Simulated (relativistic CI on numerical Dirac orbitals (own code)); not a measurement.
## What each ingredient does to the levels of Es⁷²⁺

Base calculation: Dirac-Coulomb-Breit CI, KLI orbitals optimised for each configuration, a model potential for QED, unscaled Slater integrals.

Configuration list (outside the closed core [Ne]): 3s2 3p6 3d9, 3s2 3p5 3d10, 3s 3p6 3d10, 3s2 3p6 3d8 4s, 3s2 3p6 3d8 4p, 3s2 3p4 3d10 4s, 3s2 3p6 3d8 4d, 3s2 3p5 3d9 4s, 3s2 3p6 3d8 4f, 3s2 3p4 3d10 4p, 3s2 3p4 3d10 4d, 3s2 3p6 3d7 4s2, 3s2 3p5 3d9 4p, 3s 3p5 3d10 4s, 3s2 3p6 3d7 4s 4p, 3s2 3p5 3d9 4d. Levels of other configurations are missing.

The lowest level and the first level of each name with at least 55 % of one term (blank where a level has no safe partner in the second run):

```csv
Level,Base (eV),Shift (eV)
3s2 3p6 3d9 2D_5/2,0.00,0.00
3s2 3p6 3d9 2D_3/2,267.95,0.00
3s2 3p5 3d10 2P°_3/2,839.22,+0.37
3s2 3p5 3d10 2P°_1/2,2212.72,+0.37
3s 3p6 3d10 2S_1/2,2606.15,+0.56
3s2 3p6 3d8 4s 4F_9/2,3212.19,+1.63
3s2 3p6 3d8 4s 2F_7/2,3217.01,+1.63
3s2 3p6 3d8 4s 2S_1/2,3259.37,+1.63
3s2 3p6 3d8 4p 2P°_1/2,3421.54,+1.70
3s2 3p6 3d8 4s 4F_7/2,3479.75,+1.63
3s2 3p6 3d8 4s 4F_5/2,3481.23,+1.63
3s2 3p6 3d8 4s 2G_9/2,3500.02,+1.63
3s2 3p6 3d8 4s 2G_7/2,3501.45,+1.63
3s2 3p6 3d8 4s 2P_1/2,3506.00,+1.63
3s2 3p6 3d8 4p 2H°_9/2,3662.19,+1.70
3s2 3p6 3d8 4s 4F_3/2,3756.11,+1.63
3s2 3p6 3d8 4p 4G°_11/2,3873.20,+1.70
3s2 3p6 3d8 4p 4F°_9/2,3877.72,+1.70
3s2 3p5 3d9 4s 4F°_9/2,4022.68,+2.01
3s2 3p5 3d9 4s 2F°_7/2,4029.85,+2.01
3s2 3p5 3d9 4s 4D°_7/2,4063.52,+2.01
3s2 3p5 3d9 4s 2P°_1/2,4081.85,+2.01
```

At this charge energies of transitions that change n are usually good to better than 1 %, and those within a shell (Δn = 0) to a few per cent.

Task: One thing was changed in a second run, which moved the levels as shown. Which?
A. P86 correlation estimate
B. configuration mixing switched off
C. QED terms removed
D. one mean potential for all configurations
E. Breit term removed

Result: A. P86 correlation estimate. A correlation estimate moves all levels of a configuration together before mixing; mixed levels move by a weighted share.

LS names give the leading component of a level, which can be under half, so a name can repeat, a term be missing and a line seem to break the LS rules.

Two timed runs behind this took 0.8 s of wall time each, on one thread (processor not recorded).
